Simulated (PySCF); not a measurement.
## Gas-phase XPS of (HBe-mu-Me)2, computed

Compound: (HBe-mu-Me)2, C₂H₈Be₂.
Bonds: Be1–C3, Be1–C6, C3–Be4, Be4–C6. Hydrogens: H2 on Be1; H7, H8, H9 on C3; H5 on Be4; H10, H11, H12 on C6.

Computed, not measured: PySCF, delta-SCF UKS SCAN, pcX-2 on the ionised atom, pcseg-1 elsewhere, spin-free X2C. Vertical ΔSCF values, vacuum level as zero.

Problem. Give the core binding energies atom by atom.

Solution. 
```json
{"atom(s)": "C3/C6", "bonded to": "3 H and 2 Be", "level": "C 1s", "binding energy (eV)": "290.73", "count": "2"}
{"atom(s)": "Be1/Be4", "bonded to": "2 C and H", "level": "Be 1s", "binding energy (eV)": "119.72", "count": "2"}
```

Problem. What is the longest wavelength that can ionise Be 1s of Be1/Be4 vertically?

Solution. λ = hc/E = 12398.42 eV Å / 119.72 eV = 103.562 Å.

Problem. Which effective nuclear charge Zeff reproduces each element's mean 1s value in the hydrogen-like formula E = 13.606 eV × Zeff²?

Solution. Be (Z = 4): mean 119.7 eV, Zeff = 2.97, Z − Zeff = 1.03; C (Z = 6): mean 290.7 eV, Zeff = 4.62, Z − Zeff = 1.38. Means run over the listed sites, weighted by atom count.

The first atom of each set that the bonding makes equivalent was ionised and stands for the set. Isolated species at its PBE0-D3(BJ)/def2-SVP geometry, gas phase.

Time and hardware: the PySCF run behind this (12 atoms in its input) took 6.8 s of wall time on one thread (processor not recorded).
